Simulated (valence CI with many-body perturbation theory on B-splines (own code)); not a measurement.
# Og¹⁰⁴⁺: electric-dipole lines

Calculated by relativistic CI+MBPT: four valence electrons over a frozen Dirac-Fock core [Ne], radial functions for each j: 11 s, 11 p, 9 d, 7 f, 5 g, 2 h, 1 i, with the one-electron correlation potential Σ1 (screened to all orders), the two-electron term Σ2, the three-electron term Σ3, Breit, model QED; selected single and double excitations, second order for the rest (own B-spline code, finite nucleus).

The last digits are not significant, and no measured levels were compared; by estimate large intervals hold to a few tenths of a per cent, small ones and those within an open d or f shell to about a per cent. The start configuration was taken from a lighter ion of the sequence.

Lines 51 to 100 of 246 in falling wavelength, among levels below 80406 × 10³ cm⁻¹, chosen from the strongest by gf and those to the six lowest levels. Wavelengths and rates use the calculated energies. Electric multipoles are in the length gauge, E1 and E2 with the static RPA response of the core. Weak lines are less certain than strong ones. Lines between different terms over intervals too small for the method are left out, as are lines whose strength nearly cancels. The highest levels of a list are the least certain.

Levels are named by their leading jj configuration (3d3/2^4 stands for four electrons in 3d with j = 3/2), which in mixed levels can hold well under half, so a name can repeat and another be missing. Letters in brackets count levels of one name in rising energy.

| λ vac (nm) | Upper | Lower | A (s⁻¹) | S (a.u.) with core polarisation | S without |
| --- | --- | --- | --- | --- | --- |
| 1.119 | (3s 3p1/2 3p3/2 3d5/2) J=0 | (3s 3p1/2 3p3/2^2) J=1 [b] | 4.50e+12 | 3.12e-03 | 3.14e-03 |
| 1.118 | (3s^2 3d3/2 3d5/2) J=3 | (3s^2 3p3/2 3d3/2) J=2 | 4.27e+12 | 2.06e-02 | 2.08e-02 |
| 1.113 | (3s^2 3p1/2 3d5/2) J=2 | (3s^2 3p1/2 3p3/2) J=2 | 5.76e+11 | 1.96e-03 | 1.97e-03 |
| 1.112 | (3s 3p1/2^2 3d5/2) J=2 | (3s 3p1/2^2 3p3/2) J=1 | 3.45e+12 | 1.17e-02 | 1.18e-02 |
| 1.112 | (3s 3p1/2 3p3/2 3d5/2) J=3 [b] | (3s 3p1/2 3p3/2^2) J=3 | 3.48e+12 | 1.65e-02 | 1.66e-02 |
| 1.111 | (3s 3p1/2 3p3/2 3d5/2) J=2 [a] | (3s 3p1/2 3p3/2^2) J=2 [a] | 3.18e+12 | 1.07e-02 | 1.08e-02 |
| 1.107 | (3s^2 3p1/2 3d5/2) J=3 | (3s^2 3p1/2 3p3/2) J=2 | 4.59e+12 | 2.15e-02 | 2.16e-02 |
| 1.107 | (3s 3p1/2 3d3/2 3d5/2) J=2 | (3s 3p1/2 3p3/2 3d3/2) J=1 [a] | 1.57e+12 | 5.27e-03 | 5.30e-03 |
| 1.104 | (3s 3p1/2 3p3/2 3d5/2) J=2 [d] | (3s 3p1/2 3p3/2^2) J=1 [b] | 5.68e+12 | 1.89e-02 | 1.90e-02 |
| 1.104 | (3s^2 3p3/2 3d5/2) J=1 | (3s^2 3p3/2^2) J=0 | 4.87e+12 | 9.69e-03 | 9.76e-03 |
| 1.103 | (3s^2 3d3/2 3d5/2) J=2 | (3s^2 3p3/2 3d3/2) J=1 | 3.26e+12 | 1.08e-02 | 1.09e-02 |
| 1.102 | (3s 3p1/2 3p3/2 3d5/2) J=4 [b] | (3s 3p1/2 3p3/2^2) J=3 | 3.61e+12 | 2.14e-02 | 2.16e-02 |
| 1.102 | (3s^2 3d3/2 3d5/2) J=3 | (3s^2 3p3/2 3d3/2) J=3 | 7.27e+11 | 3.36e-03 | 3.38e-03 |
| 1.101 | (3s^2 3d3/2 3d5/2) J=2 | (3s^2 3p3/2 3d3/2) J=2 | 1.85e+12 | 6.09e-03 | 6.14e-03 |
| 1.100 | (3s^2 3p1/2 3d5/2) J=2 | (3s^2 3p1/2 3p3/2) J=1 | 4.61e+12 | 1.51e-02 | 1.53e-02 |
| 1.099 | (3s 3p1/2 3p3/2 3d5/2) J=2 [c] | (3s 3p1/2 3p3/2^2) J=1 [a] | 4.75e+12 | 1.56e-02 | 1.57e-02 |
| 1.099 | (3s 3p1/2 3p3/2 3d5/2) J=1 [c] | (3s 3p1/2 3p3/2^2) J=1 [a] | 3.47e+12 | 6.82e-03 | 6.87e-03 |
| 1.099 | (3s 3p1/2^2 3d5/2) J=3 | (3s 3p1/2^2 3p3/2) J=2 | 4.45e+12 | 2.04e-02 | 2.06e-02 |
| 1.095 | (3s 3p1/2 3d3/2 3d5/2) J=3 | (3s 3p1/2 3p3/2 3d3/2) J=2 [a] | 4.14e+12 | 1.88e-02 | 1.89e-02 |
| 1.095 | (3s 3p1/2 3p3/2 3d5/2) J=2 [b] | (3s 3p1/2 3p3/2^2) J=3 | 8.93e+11 | 2.89e-03 | 2.91e-03 |
| 1.095 | (3s 3p1/2 3p3/2 3d5/2) J=2 [c] | (3s 3p1/2 3p3/2^2) J=2 [b] | 1.47e+12 | 4.75e-03 | 4.78e-03 |
| 1.095 | (3s 3p1/2 3p3/2 3d5/2) J=3 [a] | (3s 3p1/2 3p3/2^2) J=2 [a] | 6.60e+12 | 2.99e-02 | 3.01e-02 |
| 1.095 | (3s^2 3d3/2 3d5/2) J=1 | (3s^2 3p3/2 3d3/2) J=0 | 2.54e+12 | 4.93e-03 | 4.97e-03 |
| 1.094 | (3s 3p1/2 3p3/2 3d5/2) J=3 [d] | (3s 3p1/2 3p3/2^2) J=2 [b] | 5.89e+12 | 2.66e-02 | 2.68e-02 |
| 1.093 | (3s 3p1/2 3p3/2 3d5/2) J=1 [b] | (3s 3p1/2 3p3/2^2) J=0 | 2.82e+12 | 5.45e-03 | 5.49e-03 |
| 1.093 | (3s^2 3d3/2 3d5/2) J=1 | (3s^2 3p3/2 3d3/2) J=1 | 2.32e+12 | 4.47e-03 | 4.51e-03 |
| 1.092 | (3s 3p1/2 3d3/2 3d5/2) J=2 | (3s 3p1/2 3p3/2 3d3/2) J=2 [a] | 1.95e+12 | 6.28e-03 | 6.33e-03 |
| 1.089 | (3s^2 3p3/2 3d5/2) J=3 | (3s^2 3p3/2^2) J=2 | 8.33e+12 | 3.72e-02 | 3.74e-02 |
| 1.087 | (3s^2 3d3/2 3d5/2) J=4 | (3s^2 3p3/2 3d3/2) J=3 | 4.77e+12 | 2.72e-02 | 2.74e-02 |
| 1.082 | (3s 3p1/2 3p3/2 3d5/2) J=4 [c] | (3s 3p1/2 3p3/2^2) J=3 | 3.73e+12 | 2.10e-02 | 2.12e-02 |
| 1.078 | (3s 3p1/2 3p3/2 3d5/2) J=3 [b] | (3s 3p1/2 3p3/2^2) J=2 [a] | 4.44e+11 | 1.92e-03 | 1.93e-03 |
| 1.071 | (3s 3p1/2^2 3d5/2) J=2 | (3s 3p1/2^2 3p3/2) J=2 | 5.98e+11 | 1.81e-03 | 1.82e-03 |
| 1.052 | (3s 3p1/2 3p3/2 3d5/2) J=3 [c] | (3s 3p1/2 3p3/2^2) J=2 [a] | 7.51e+11 | 3.02e-03 | 3.04e-03 |
| 0.3340 | (3s^2 3p3/2^2) J=2 | (3s^2 3p1/2 3d3/2) J=2 | 4.07e+10 | 3.74e-06 | 3.78e-06 |
| 0.3316 | (3s^2 3p3/2^2) J=2 | (3s 3p1/2^2 3p3/2) J=1 | 5.07e+11 | 4.56e-05 | 4.60e-05 |
| 0.3284 | (3s^2 3p3/2^2) J=0 | (3s 3p1/2^2 3p3/2) J=1 | 5.76e+11 | 1.01e-05 | 1.01e-05 |
| 0.3278 | (3s^2 3p3/2^2) J=2 | (3s 3p1/2^2 3p3/2) J=2 | 2.24e+11 | 1.95e-05 | 1.96e-05 |
| 0.2845 | (3s 3p1/2 3p3/2 3d3/2) J=2 [a] | (3s^2 3p1/2 3d3/2) J=2 | 6.00e+12 | 3.41e-04 | 3.44e-04 |
| 0.2839 | (3s 3p1/2 3p3/2^2) J=2 [a] | (3s^2 3p1/2 3p3/2) J=2 | 3.52e+11 | 1.99e-05 | 2.02e-05 |
| 0.2838 | (3s 3p1/2 3p3/2 3d5/2) J=2 [a] | (3s^2 3p1/2 3d5/2) J=2 | 3.78e+13 | 2.13e-03 | 2.15e-03 |
| 0.2836 | (3s 3p1/2 3p3/2 3d3/2) J=1 [a] | (3s^2 3p1/2 3d3/2) J=2 | 4.32e+12 | 1.46e-04 | 1.47e-04 |
| 0.2831 | (3s 3p1/2 3p3/2^2) J=2 [a] | (3s^2 3p1/2 3p3/2) J=1 | 6.65e+13 | 3.72e-03 | 3.76e-03 |
| 0.2829 | (3s 3p1/2 3p3/2 3d3/2) J=3 [a] | (3s^2 3p1/2 3d3/2) J=2 | 5.72e+12 | 4.47e-04 | 4.52e-04 |
| 0.2828 | (3s 3p1/2 3p3/2 3d3/2) J=2 [c] | (3s^2 3p1/2 3d3/2) J=1 | 2.50e+13 | 1.40e-03 | 1.41e-03 |
| 0.2828 | (3s 3p1/2 3p3/2 3d3/2) J=2 [a] | (3s 3p1/2^2 3p3/2) J=1 | 1.52e+13 | 8.49e-04 | 8.57e-04 |
| 0.2821 | (3s 3p1/2 3p3/2 3d3/2) J=0 [a] | (3s 3p1/2^2 3p3/2) J=1 | 6.03e+12 | 6.69e-05 | 6.74e-05 |
| 0.2819 | (3s 3p1/2 3p3/2 3d5/2) J=3 [b] | (3s^2 3p1/2 3d5/2) J=3 | 3.61e+13 | 2.80e-03 | 2.82e-03 |
| 0.2818 | (3s 3p1/2 3p3/2 3d3/2) J=1 [a] | (3s 3p1/2^2 3p3/2) J=1 | 2.43e+10 | 8.07e-07 | 8.15e-07 |
| 0.2816 | (3s 3p1/2 3p3/2^2) J=3 | (3s^2 3p1/2 3p3/2) J=2 | 5.06e+13 | 3.90e-03 | 3.94e-03 |
| 0.2815 | (3p1/2^2 3p3/2^2) J=2 | (3s^2 3p1/2 3d3/2) J=2 | 6.89e+12 | 3.79e-04 | 3.83e-04 |

Cost: the calculation behind this took 3.8 min (wall time) on one thread of Arm Neoverse V2. The host was shared with other jobs.
